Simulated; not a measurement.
Reactions of CH7NOSi2, SMILES `N[SiH2][SiH2]C=O`.

Gas-phase electronic energies from the program, PBE0-D4/def2-TZVP geometries. CBS: MP2 limit from def2 TZ/QZ plus the TZ coupled-cluster correction, frozen cores. This one scheme is used for every species. Functionals use def2-TZVPP. Each species was taken in one conformer, which may not be the lowest.

```json
{"reaction": "`N[SiH2][SiH2]C=O` + `O[SiH3]` → `O=C[SiH2]O[SiH3]` + `N[SiH3]`", "ωB97X-V (kJ/mol)": "-115", "B2PLYP (kJ/mol)": "-119", "PBE0-D4 (kJ/mol)": "-97"}
{"reaction": "`N[SiH2][SiH2]C=O` + H₂ → `O=C[SiH2][SiH3]` + NH₃", "ωB97X-V (kJ/mol)": "15", "B2PLYP (kJ/mol)": "14", "PBE0-D4 (kJ/mol)": "13"}
{"reaction": "`N[SiH2][SiH2]C=O` + CH₃NH₂ → `CN[SiH2]C=O` + `N[SiH3]`", "ωB97X-V (kJ/mol)": "-55", "B2PLYP (kJ/mol)": "-59", "PBE0-D4 (kJ/mol)": "-42"}
{"reaction": "`N[SiH2][SiH2]C=O` + CH₃OH → `CO[SiH2][SiH2]N` + `C=O`", "ωB97X-V (kJ/mol)": "-99", "B2PLYP (kJ/mol)": "-100", "PBE0-D4 (kJ/mol)": "-90"}
{"reaction": "`N[SiH2][SiH2]C=O` + SiH₄ → `O=C[SiH2][SiH2][SiH3]` + NH₃", "ωB97X-V (kJ/mol)": "26", "B2PLYP (kJ/mol)": "34", "PBE0-D4 (kJ/mol)": "14"}
{"reaction": "`N[SiH2][SiH2]C=O` + CH₃NH₂ → `CN[SiH2][SiH2]N` + `C=O`", "ωB97X-V (kJ/mol)": "-58", "B2PLYP (kJ/mol)": "-56", "PBE0-D4 (kJ/mol)": "-53"}
{"reaction": "`N[SiH2][SiH2]C=O` + `BO` → `O=C[SiH2]BO` + `N[SiH3]`", "ωB97X-V (kJ/mol)": "-3", "B2PLYP (kJ/mol)": "-2", "PBE0-D4 (kJ/mol)": "2"}
{"reaction": "`N[SiH2][SiH2]C=O` + H–F → `O=C[SiH2]F` + `N[SiH3]`", "ωB97X-V (kJ/mol)": "-132", "B2PLYP (kJ/mol)": "-140", "PBE0-D4 (kJ/mol)": "-110"}
{"reaction": "`N[SiH2][SiH2]C=O` + H₂S → `N[SiH2][SiH2]S` + `C=O`", "ωB97X-V (kJ/mol)": "-74", "B2PLYP (kJ/mol)": "-72", "PBE0-D4 (kJ/mol)": "-75"}
{"reaction": "`N[SiH2][SiH2]C=O` + `CNB(F)F` → `CN[SiH2][SiH2]N` + `O=CB(F)F`", "ωB97X-V (kJ/mol)": "78", "B2PLYP (kJ/mol)": "83", "PBE0-D4 (kJ/mol)": "86"}
```

(1) Give the CCSD(T)/CBS values in the same order. (An estimate is asked.)

Largest T1 diagnostic: 0.017, for `O=C[SiH2]BO`.

## Answers

(1) The program gave: -117, 16, -56, -98, 24, -58, -2, -128, -76, 79 kJ/mol.

Wall-clock times of runs on species here (2 to 15 atoms): PBE0-D4/def2-TZVPP single point (23 runs), 0.05 to 12 s each on 2 to 4 threads, plus one NVIDIA H100 GPU for one of the runs; PBE0-D4/def2-TZVP vibrational analysis (17 runs), 0.15 s to 3 min each on 2 to 4 threads. They ran on various AMD EPYC, Arm Neoverse and Intel Xeon processors (where recorded). Some hosts and some GPUs were shared, so the times are rough. The program was a development build.
